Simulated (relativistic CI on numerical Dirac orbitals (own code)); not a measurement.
## One change at a time: Db7+

Base calculation: Dirac-Coulomb-Breit CI, orbitals from a KLI potential per configuration, a model potential for QED, unscaled Slater integrals.

Configuration list (outside the closed core [Xe] 4f14): 5d¹⁰5f¹²6s²6p⁶, 5d¹⁰5f¹⁴6s²6p⁴, 5d¹⁰5f¹³6s²6p⁵, 5d¹⁰5f¹²6s²6p⁵6d, 5d¹⁰5f¹¹6s²6p⁶6d, 5d¹⁰5f¹³6s²6p⁴6d, 5d¹⁰5f¹¹6s²6p⁶7s, 5d¹⁰5f¹³6s²6p⁴7s, 5d¹⁰5f¹⁴6s6p⁵, 5d¹⁰5f¹²6s²6p⁵6f, 5d¹⁰5f¹⁴6p⁶, 5d¹⁰5f¹³6s6p⁶, 5d¹⁰5f¹²6s6p⁶6d, 5d¹⁰5f¹³6s²6p⁴7p, 5d¹⁰5f¹¹6s²6p⁶7p, 5d⁹5f¹³6s²6p⁶. Levels of other configurations are missing.

The lowest level and the first level of each name with at least 55 % of one term (blank where a level has no safe partner in the second run):

```csv
Level,Base (cm⁻¹),Shift (cm⁻¹)
5d¹⁰5f¹²6s²6p⁶ ³H6,0.0,0.0
5d¹⁰5f¹²6s²6p⁶ ³F4,3416.4,+1855.3
5d¹⁰5f¹²6s²6p⁶ ³H5,25101.6,-17.0
5d¹⁰5f¹²6s²6p⁶ ³F3,29543.2,+2666.1
5d¹⁰5f¹³6s²6p⁵ ³F4,33414.1,-552.6
5d¹⁰5f¹³6s²6p⁵ ³G5,34380.2,+908.0
5d¹⁰5f¹²6s²6p⁶ ³P0,43582.1,+3623.6
5d¹⁰5f¹²6s²6p⁶ ¹I6,53113.7,+486.1
5d¹⁰5f¹²6s²6p⁶ ³H4,53810.1,+1245.6
5d¹⁰5f¹³6s²6p⁵ ³F3,55813.1,
5d¹⁰5f¹²6s²6p⁶ ³P1,57051.6,+1082.2
5d¹⁰5f¹³6s²6p⁵ ³D1,70400.6,+1327.0
5d¹⁰5f¹⁴6s²6p⁴ ³P2,82339.9,-3944.5
5d¹⁰5f¹³6s²6p⁵ ³D3,252863.3,
```

At this charge configurations can still be misplaced by up to about 7 % of their energy. Terms inside the open d or f shell come out 10 to 20 % too wide with unscaled integrals. Levels and lines within the n = 5 or 6 shells can be off by up to 10 % or somewhat more, and those that change n by about 2 %, since core polarisation is missing. Levels that differ in their count of f electrons can be misplaced by several ten thousand cm⁻¹, since the correlation energy of f electrons is missing or only estimated; rates across such gaps can be off by orders of magnitude.

**Question.** One thing was changed in a second run, which moved the levels as shown. Which?
A. non-relativistic limit
B. QED terms removed
C. Breit term removed
D. configuration mixing switched off

**Answer.** D. Configuration mixing switched off. Without mixing, levels that were pushed by configurations of the same parity and J return to their single-configuration places.

LS names give the leading component of a level, which can be under half, so a name can repeat, a term be missing and a line seem to break the LS rules.

Timing: of two timed runs behind this, the shorter needed 6.5 s of wall time and the longer 6.6 s, on one thread (processor not recorded).
